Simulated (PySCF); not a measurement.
Isomers of C6H7NO. The calculation used PySCF, TDDFT PBE0/def2-SVPD, vertical, gas phase, core orbitals frozen in the response. Geometries: GFN2-xTB; one conformer of each isolated species. Triplets are in the Tamm–Dancoff approximation.

A. `C#C[C@H](C#N)COC`
B. `C=NC1=COC=CC1`
C. `N#C[C@@H]1CCC=CO1`
D. `[C@H]1(C#C)CCNC1=O`

Lowest singlet levels (six at most, fewer where fewer were computed) with oscillator strengths:

1. 6.69 eV (f 0.001); 6.96 eV (f 0.004); 6.99 eV (f 0.002); 7.08 eV (f 0.008); 7.35 eV (f 0.020); 7.55 eV (f 0.012); T1 5.40 eV
2. 5.59 eV (f 0.009); 6.45 eV (f 0.002); 6.60 eV (f 0.001); 6.79 eV (f 0.002); 6.83 eV (f 0.013); 6.89 eV (f 0.024); T1 5.03 eV
3. 3.86 eV (f 0.093); 4.75 eV (f 0.013); 5.38 eV (f 0.006); 5.69 eV (f 0.004); 5.90 eV (f 0.044); 6.25 eV (f 0.003); T1 2.81 eV
4. 5.84 eV (f 0.006); 6.13 eV (f 0.027); 6.60 eV (f 0.007); 6.99 eV (f 0.104); 7.21 eV (f 0.042); 7.30 eV (f 0.028); T1 4.33 eV

Task: Which spectrum belongs to which structure?

Result: 1 = A, 2 = D, 3 = B, 4 = C.
- A: S1 at 6.69 eV, HOMO-1→LUMO (50%), HOMO-1→LUMO+1 (15%), HOMO-2→LUMO+2 (11%); Löwdin shares by element: HOMO oxygen 60%, carbon 19% or more, hydrogen 5% or more (atoms not listed hold the other 16%); LUMO carbon 51% or more, nitrogen 14% (atoms not listed hold the other 35%); HOMO -8.12 and LUMO 0.10 eV.
- B: S1 at 3.86 eV, HOMO→LUMO (93%); Löwdin shares by element: HOMO carbon 42% or more, oxygen 20% (atoms not listed hold the other 38%); LUMO carbon 50% or more, nitrogen 25% (atoms not listed hold the other 25%); HOMO -6.00 and LUMO -1.12 eV.
- C: S1 at 5.84 eV, HOMO→LUMO (89%), HOMO→LUMO+1 (8%); Löwdin shares by element: HOMO carbon 65% or more, oxygen 23%; LUMO carbon 31% or more, nitrogen 25%, oxygen 12% (atoms not listed hold the other 32%); HOMO -6.97 and LUMO 0.09 eV.
- D: S1 at 5.59 eV, HOMO→LUMO (81%); Löwdin shares by element: HOMO oxygen 48%, carbon 30% or more (atoms not listed hold the other 22%); LUMO carbon 34% or more, oxygen 17%, nitrogen 12% (atoms not listed hold the other 37%); HOMO -7.23 and LUMO 0.22 eV.

Time and hardware: 4 timed runs behind this (TDDFT PBE0/def2-SVPD; inputs of 15 atoms) took 19 to 38 s of wall time each, on one thread of various AMD EPYC, Arm Neoverse and Intel Xeon processors. The hosts were shared with other jobs.
